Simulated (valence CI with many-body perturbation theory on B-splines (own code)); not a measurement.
# Energy levels of Bk⁸²⁺

Method: valence CI with perturbative core correlation (CI+MBPT): five valence electrons over a frozen Dirac-Fock core [Ne], a basis of 11 s, 11 p, 10 d, 8 f, 5 g, 2 h functions for each j, with the one-electron correlation potential Σ1, the two-electron term Σ2, the three-electron term Σ3, Breit, model QED; selected CI, second order for the rest, scaled by the run's own slope (own B-spline code, finite nucleus).

The last digits are not significant, and no measured levels were compared; by estimate large intervals hold to a few tenths of a per cent, small ones and those within an open d or f shell to about a per cent. Among the levels kept, up to 3400 cm⁻¹ of a level comes from second order outside the variational space, and about a tenth of that is noise between levels of different J, which matters for small intervals.

Levels 46 to 90 of 175, with energies above the lowest level, (3s^2 3p1/2^2 3p3/2) J=3/2. "Leading %" is the weight of the configuration and term that name the level; weights of strongly mixed levels are sums over their largest components and can fall short. In the jj column 3d3/2^4 stands for four electrons in 3d with j = 3/2. Lifetimes count E1, E2, E3, M1 and M2 decay at the calculated energies, and are blank where another channel may lead or the interval is too uncertain; long ones can be off by a factor of two.

| No. | Configuration | Term | J | E (eV) | Leading % | Lifetime | g | Leading jj |
| --- | --- | --- | --- | --- | --- | --- | --- | --- |
| 46 | 3s2 3p 3d2 | 4G° | 5/2 | 2302.5 | 16 | 240 fs | 1.042 | 3s^2 3p1/2 3d3/2 3d5/2 (71 %) |
| 47 | 3s2 3p 3d2 | 4D° | 3/2 | 2308.0 | 42 | 472 fs | 1.129 | 3s^2 3p1/2 3d3/2 3d5/2 (96 %) |
| 48 | 3s2 3p 3d2 | 2H° | 9/2 | 2312.1 | 56 | 780 fs | 0.991 | 3s^2 3p1/2 3d3/2 3d5/2 (99 %) |
| 49 | 3s2 3p 3d2 | 4P° | 1/2 | 2313.0 | 45 | 615 fs | 1.702 | 3s^2 3p1/2 3d3/2 3d5/2 (93 %) |
| 50 | 3s 3p2 3d2 | 4P | 1/2 | 2322.5 | 42 | 5.42 ps | 2.104 | 3s 3p1/2^2 3d3/2^2 (99 %) |
| 51 | 3s2 3p 3d2 | 4F° | 5/2 | 2369.8 | 13 | 15.7 fs | 1.135 | 3s^2 3p1/2 3d3/2 3d5/2 (71 %) |
| 52 | 3s2 3p 3d2 | 2F° | 7/2 | 2372.1 | 41 | 18.5 fs | 1.100 | 3s^2 3p1/2 3d3/2 3d5/2 (82 %) |
| 53 | 3s2 3p 3d2 | 2P° | 3/2 | 2382.5 | 22 | 15.6 fs | 1.299 | 3s^2 3p1/2 3d3/2 3d5/2 (76 %) |
| 54 | 3s 3p2 3d2 | 4F | 7/2 | 2574.4 | 29 | 824 fs | 1.193 | 3s 3p1/2^2 3d3/2 3d5/2 (99 %) |
| 55 | 3s 3p2 3d2 | 4F | 5/2 | 2579.2 | 24 | 784 fs | 1.148 | 3s 3p1/2^2 3d3/2 3d5/2 (99 %) |
| 56 | 3s 3p2 3d2 | 4P | 3/2 | 2589.7 | 30 | 738 fs | 1.536 | 3s 3p1/2^2 3d3/2 3d5/2 (100 %) |
| 57 | 3s 3p2 3d2 | 2G | 9/2 | 2598.7 | 31 | 736 fs | 1.148 | 3s 3p1/2^2 3d3/2 3d5/2 (99 %) |
| 58 | 3s2 3p 3d2 | 4D° | 7/2 | 2602.8 | 40 | 357 fs | 1.229 | 3s^2 3p1/2 3d5/2^2 (98 %) |
| 59 | 3s 3p2 3d2 | 2F | 5/2 | 2602.8 | 25 | 741 fs | 1.097 | 3s 3p1/2^2 3d3/2 3d5/2 (99 %) |
| 60 | 3s2 3p 3d2 | 2G° | 9/2 | 2607.9 | 36 | 434 fs | 1.111 | 3s^2 3p1/2 3d5/2^2 (99 %) |
| 61 | 3s 3p2 3d2 | 2G | 7/2 | 2611.0 | 34 | 733 fs | 0.925 | 3s 3p1/2^2 3d3/2 3d5/2 (100 %) |
| 62 | 3s 3p2 3d2 | 2P | 3/2 | 2614.8 | 23 | 723 fs | 1.094 | 3s 3p1/2^2 3d3/2 3d5/2 (99 %) |
| 63 | 3s2 3p 3d2 | 2P° | 3/2 | 2618.4 | 29 | 335 fs | 1.298 | 3s^2 3p1/2 3d5/2^2 (98 %) |
| 64 | 3s2 3p 3d2 | 2F° | 5/2 | 2621.2 | 39 | 371 fs | 1.074 | 3s^2 3p1/2 3d5/2^2 (99 %) |
| 65 | 3s 3p2 3d2 | 2P | 1/2 | 2623.2 | 34 | 685 fs | 1.270 | 3s 3p1/2^2 3d3/2 3d5/2 (99 %) |
| 66 | 3s2 3p 3d2 | 2P° | 1/2 | 2657.2 | 70 | 318 fs | 0.631 | 3s^2 3p1/2 3d5/2^2 (99 %) |
| 67 | 3s2 3p3 | 2P° | 3/2 | 2722.8 | 50 | 9.71 ps | 1.303 | 3s^2 3p3/2^3 (99 %) |
| 68 | 3s 3p2 3d2 | 4F | 9/2 | 2877.6 | 34 | 438 fs | 1.260 | 3s 3p1/2^2 3d5/2^2 (99 %) |
| 69 | 3s 3p2 3d2 | 4P | 5/2 | 2898.5 | 23 | 387 fs | 1.336 | 3s 3p1/2^2 3d5/2^2 (99 %) |
| 70 | 3s 3p2 3d2 | 2F | 7/2 | 2907.5 | 27 | 421 fs | 1.080 | 3s 3p1/2^2 3d5/2^2 (99 %) |
| 71 | 3s 3p2 3d2 | 2D | 3/2 | 2916.0 | 27 | 376 fs | 1.043 | 3s 3p1/2^2 3d5/2^2 (99 %) |
| 72 | 3s 3p2 3d2 | 4P | 1/2 | 2942.4 | 42 | 336 fs | 1.965 | 3s 3p1/2^2 3d5/2^2 (99 %) |
| 73 | 3s 3p4 | 4P | 3/2 | 2965.6 | 66 | 87.9 fs | 1.468 | 3s 3p1/2 3p3/2^3 (82 %) |
| 74 | 3s 3p4 | 2D | 5/2 | 2994.9 | 58 | 81.3 fs | 1.283 | 3s 3p1/2 3p3/2^3 (85 %) |
| 75 | 3s 3p4 | 2P | 1/2 | 3018.3 | 38 | 57.6 fs | 1.469 | 3s 3p1/2 3p3/2^3 (60 %) |
| 76 | 3s 3p4 | 2P | 3/2 | 3022.7 | 32 | 34.6 fs | 1.174 | 3s 3p1/2 3p3/2^3 (69 %) |
| 77 | 3s2 3p2 3d | 2F | 7/2 | 3062.0 | 41 | 45.4 fs | 1.082 | 3s^2 3p3/2^2 3d3/2 (99 %) |
| 78 | 3s2 3p2 3d | 2D | 5/2 | 3069.1 | 25 | 26.4 fs | 1.142 | 3s^2 3p3/2^2 3d3/2 (86 %) |
| 79 | 3s2 3p2 3d | 4D | 3/2 | 3080.6 | 23 | 20.9 fs | 1.123 | 3s^2 3p3/2^2 3d3/2 (75 %) |
| 80 | 3s2 3p2 3d | 4P | 1/2 | 3085.7 | 33 | 13.9 fs | 1.643 | 3s^2 3p3/2^2 3d3/2 (60 %) |
| 81 | 3s2 3p2 3d | 2D | 3/2 | 3099.8 | 52 | 19.7 fs | 0.825 | 3s^2 3p3/2^2 3d3/2 (77 %) |
| 82 | 3s 3p3 3d | 6D° | 3/2 | 3251.4 | 30 | 178 fs | 1.252 | 3s 3p1/2 3p3/2^2 3d3/2 (88 %) |
| 83 | 3s 3p3 3d | 6D° | 1/2 | 3262.7 | 47 | 120 fs | 2.155 | 3s 3p1/2 3p3/2^2 3d3/2 (98 %) |
| 84 | 3s 3p3 3d | 4F° | 5/2 | 3267.0 | 36 | 145 fs | 1.191 | 3s 3p1/2 3p3/2^2 3d3/2 (97 %) |
| 85 | 3s 3p3 3d | 4G° | 7/2 | 3283.4 | 37 | 94.0 fs | 1.155 | 3s 3p1/2 3p3/2^2 3d3/2 (99 %) |
| 86 | 3s 3p3 3d | 2G° | 9/2 | 3302.6 | 49 | 113 fs | 1.133 | 3s 3p1/2 3p3/2^2 3d3/2 (99 %) |
| 87 | 3p5 | 2P° | 3/2 | 3303.8 | 37 | 52.8 fs | 1.211 | 3s 3p1/2 3p3/2^2 3d3/2 (56 %) |
| 88 | 3s2 3p2 3d | 2F | 7/2 | 3308.7 | 50 | 15.0 ps | 1.229 | 3s^2 3p3/2^2 3d5/2 (99 %) |
| 89 | 3s2 3p2 3d | 4F | 9/2 | 3310.5 | 65 | 17.6 ps | 1.233 | 3s^2 3p3/2^2 3d5/2 (99 %) |
| 90 | 3s 3p3 3d | 4F° | 3/2 | 3315.2 | 35 | 41.9 fs | 0.910 | 3s 3p1/2 3p3/2^2 3d3/2 (82 %) |

Timing: the calculation behind this took 3.5 min of wall time on one thread of Intel Xeon Platinum 8259CL (Skylake/Cascade Lake). The host was shared with other jobs.
